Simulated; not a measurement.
A set of 12 reactions (atomization), with CCSD(T)/CBS values in kJ/mol:

| reaction | ΔE |
| --- | --- |
| `NC#CCO` → 3 C• + 5 H• + N• + O• | 4046.1 |
| `CC[Se]`• → 2 C• + 5 H• + Se• | 2799.4 |
| `COC(C)S` → 3 C• + 8 H• + O• + S• | 4842.6 |
| `C=NCS[SiH3]` → 2 C• + 7 H• + N• + S• + Si• | 4233.0 |
| `NC([AsH2])C=O` → As• + 2 C• + 6 H• + N• + O• | 3943.0 |
| `[SnH3][SiH]1CO1` → C• + 6 H• + O• + Si• + Sn• | 3113.3 |
| `FBN[SiH3]` → B• + F• + 5 H• + N• + Si• | 3266.2 |
| `S[SiH2]S` → 4 H• + 2 S• + Si• | 2056.4 |
| `O=[C](O)[GaH2]` → C• + Ga• + 3 H• + 2 O• | 2449.2 |
| `[SiH3]NC(Cl)=[Se]` → C• + Cl• + 4 H• + N• + Se• + Si• | 2925.9 |
| `F[SiH2]I` → F• + 2 H• + I• + Si• | 1555.0 |
| `[Br][Al]1[SiH2][S]1` → Al• + Br• + 2 H• + S• + Si• | 1740.0 |

Isolated molecules relaxed with PBE0-D4/def2-TZVP; ΔE leaves out vibrations. CCSD(T)/CBS adds triple-zeta CCSD(T) − MP2 to the extrapolated MP2 energy (def2 sets, frozen cores). This one scheme is used for every species, atoms too. DFT in def2-TZVPP. B3LYP here is the variant with VWN-RPA as its local correlation; programs differ in this. Open shells (•) are unrestricted, without spin–orbit coupling. Spin–orbit coupling would lower the free atoms: a little for Al, B, C, Cl, F, O, S, Si; clearly for Br, Ga, Se; strongly for I, Sn. def2 core potentials past Kr. Bonds to As, Br, Ga, I, Se, Sn are less sure, by a few kJ/mol each and by 10 to 20 or more in all where they break to atoms, as the def2 sets lack core-valence functions. Scalar relativity is left out up to krypton. Each species was taken in one conformer, which may not be the lowest.

**Question.** Give the mean, mean absolute and largest difference (level minus CCSD(T)/CBS, kJ/mol) for: PBE-D4, BLYP-D4, PBE0-D4, B3LYP-D4, r2SCAN0-D4, BHLYP-D4, CAM-B3LYP-D4, ωB97X-V, PBE-QIDH, r2SCAN, CAM-B3LYP, MP2/def2-TZVPP, HF/def2-QZVPP, MP2/CBS(def2). (An estimate is asked.)

**Answer.** The program gave:
| level | mean | mean absolute | largest |
| --- | --- | --- | --- |
| PBE-D4 | 62.3 | 66.9 | 169.0 |
| BLYP-D4 | -4.6 | 29.1 | -62.6 |
| PBE0-D4 | -1.9 | 22.3 | 45.1 |
| B3LYP-D4 | -6.2 | 19.9 | -45.3 |
| r2SCAN0-D4 | -49.9 | 49.9 | -83.1 |
| BHLYP-D4 | -104.2 | 104.2 | -157.6 |
| CAM-B3LYP-D4 | 3.3 | 21.7 | -47.6 |
| ωB97X-V | 12.5 | 14.8 | 34.0 |
| PBE-QIDH | -29.9 | 29.9 | -56.4 |
| r2SCAN | 1.7 | 8.5 | -20.3 |
| CAM-B3LYP | -12.9 | 23.2 | -64.5 |
| MP2/def2-TZVPP | -41.8 | 44.2 | -82.6 |
| HF/def2-QZVPP | -905.7 | 905.7 | -1334.0 |
| MP2/CBS(def2) | 48.3 | 48.3 | 109.9 |

The largest T1 diagnostic in the set is 0.018, for Al• (customary mark 0.045).

CCSD(T)/CBS is a level of theory with its own doubt, and the functionals carry their triple-zeta basis error, so these figures describe this set and don't rank the functionals.

Wall-clock times of runs on species here (5 to 13 atoms): BLYP-D4/def2-TZVPP single point (12 runs), 1.1 to 5.5 s each; BHLYP-D4/def2-TZVPP single point (12 runs), 1.6 to 9 s each; CAM-B3LYP-D4/def2-TZVPP single point (12 runs), 1.7 to 8 s each; wB97X-V/def2-TZVPP single point (12 runs), 3.3 to 19 s each; PBE0-D4/def2-TZVP relaxation (12 runs), 9.5 s to 2 min each; PBE0-D4/def2-TZVP vibrational analysis (12 runs), 22 s to 3.5 min each. They ran on 2 to 4 threads of various Arm Neoverse and Intel Xeon processors (where recorded). Some hosts were shared with other jobs. The program was a development build.
